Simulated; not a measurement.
Values are calculated unless marked as measured or tabulated.
All-electron atom: Np XXXVI in [Kr] 4d10 4f12.

Level of theory: non-relativistic Kohn-Sham, TPSS, spin-polarised, spherical densities, point nucleus; open shells are filled with parallel spins first (spin-orbit coupling, left out, can overturn this in heavy ions); meta-GGA in the generalised Kohn-Sham scheme; relativity is left out, which matters for an element this heavy (a radial shooting solver on a logarithmic mesh with Libxc functionals).

Energy parts (hartree):
| part | energy |
|---|---|
| total | -25732.0495 |
| kinetic | 25728.3963 |
| electron-nucleus | -58524.0774 |
| Hartree | 7461.6378 |
| exchange-correlation | -398.0062 |

Orbitals (lengths in bohr, moments of r in powers of bohr; <r^-3> diverges for s and p1/2; r(90%) holds 90 % of the orbital's charge):
| orbital | occ. | eigenvalue (hartree) | <r^2> | <r> | r(90%) | <r^-3> |
|---|---|---|---|---|---|---|
| 1s down | 1 | -3819.754 | 0.0003529 | 0.01625 | 0.0289 | - |
| 1s up | 1 | -3819.753 | 0.0003529 | 0.01625 | 0.0289 | - |
| 2s up | 1 | -698.1233 | 0.005412 | 0.06798 | 0.104 | - |
| 2s down | 1 | -698.1191 | 0.005412 | 0.06798 | 0.104 | - |
| 2p up | 3 | -676.9533 | 0.003974 | 0.05733 | 0.0924 | 29110 |
| 2p down | 3 | -676.9507 | 0.003973 | 0.05733 | 0.0924 | 29110 |
| 3s up | 1 | -206.7235 | 0.03240 | 0.1687 | 0.245 | - |
| 3s down | 1 | -206.6029 | 0.03238 | 0.1687 | 0.245 | - |
| 3p up | 3 | -196.4031 | 0.02954 | 0.1600 | 0.238 | 6638 |
| 3p down | 3 | -196.2943 | 0.02952 | 0.1599 | 0.237 | 6645 |
| 3d up | 5 | -177.2393 | 0.02231 | 0.1385 | 0.213 | 1210 |
| 3d down | 5 | -177.1612 | 0.02229 | 0.1384 | 0.213 | 1211 |
| 4s up | 1 | -80.60070 | 0.1391 | 0.3521 | 0.499 | - |
| 4s down | 1 | -80.47863 | 0.1392 | 0.3523 | 0.499 | - |
| 4p up | 3 | -75.78489 | 0.1385 | 0.3501 | 0.501 | 1819 |
| 4p down | 3 | -75.66020 | 0.1386 | 0.3503 | 0.501 | 1815 |
| 4d up | 5 | -66.87665 | 0.1343 | 0.3428 | 0.502 | 309.5 |
| 4d down | 5 | -66.74323 | 0.1345 | 0.3431 | 0.502 | 308.6 |
| 4f up | 7 | -54.70550 | 0.1186 | 0.3213 | 0.487 | 82.68 |
| 4f down | 5 | -54.54693 | 0.1189 | 0.3217 | 0.488 | 82.52 |

The highest occupied level is 4f down at -1484.3 eV. Virial ratio -V/T = 2.00014. For comparison, the ionisation energy in NIST's Atomic Spectra Database is 1430 eV (theoretical). In exact Kohn-Sham theory the highest level is minus the ionisation energy; the functional's error, spin-orbit coupling or QED terms that a run lacks, the filling of open shells and the uncertainty of a tabulated value can all part the two.

Run time: the run behind this took 0.18 s (wall time) on one thread (processor not recorded).
